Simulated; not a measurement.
Consider the cleavage of the Si–Ge bond: `C[O][GeH]([CH3])[SiH3]` + `OB(O)O` → `OB(O)O[SiH3]` + `C[O][GeH2][CH3]`.

Calculated with an electronic-structure code (gas phase, PBE0-D4/def2-TZVP geometries, no zero-point term in ΔE). CCSD(T)/CBS adds triple-zeta CCSD(T) − MP2 to the extrapolated MP2 energy (def2 sets, frozen cores). This one scheme is used for every species. For Ge outer-core shells are correlated without core-valence functions, which leaves a few kJ/mol of doubt a bond. Scalar relativity is left out up to krypton. One conformer a species, not always the lowest.

| species | CCSD/def2-TZVPP energy (Eh) |
| --- | --- |
| `C[O][GeH]([CH3])[SiH3]` | -2521.84678 |
| `OB(O)O` | -252.13685 |
| `OB(O)O[SiH3]` | -542.42038 |
| `C[O][GeH2][CH3]` | -2231.59339 |

Task: Work out ΔE.

Result: ΔE = (-542.42038) + (-2231.59339) − (-2521.84678) − (-252.13685) = -0.03014 Eh = -0.82 eV. CCSD(T)/CBS gives -0.78 eV.

Largest T1 diagnostic among the species: 0.012.

The D4 term adds +0.04 eV with B3LYP and +0.02 eV with PBE0; it sums over pairs of atoms, weighted by their polarisabilities, and B3LYP, whose exchange is more repulsive, gets the larger term. In def2-TZVPP, CCSD(T) changes the Hartree–Fock value by +0.30 eV (the triples alone add +0.04 eV) and MP2 changes it by +0.25 eV.

B3LYP here is the variant with VWN-RPA as its local correlation; programs differ in this.

Wall-clock times of runs on species here (7 to 15 atoms): PBE0-D4/def2-TZVPP single point (4 runs), 1.3 to 13 s each on 2 to 4 threads; PBE0-D4/def2-TZVP vibrational analysis (3 runs), 90 s to 4.6 min each on 2 to 4 threads, plus one NVIDIA H100 GPU for one of the runs. They ran on various AMD EPYC, Arm Neoverse and Intel Xeon processors (where recorded). Some hosts and some GPUs were shared with other jobs. The program was a development build.
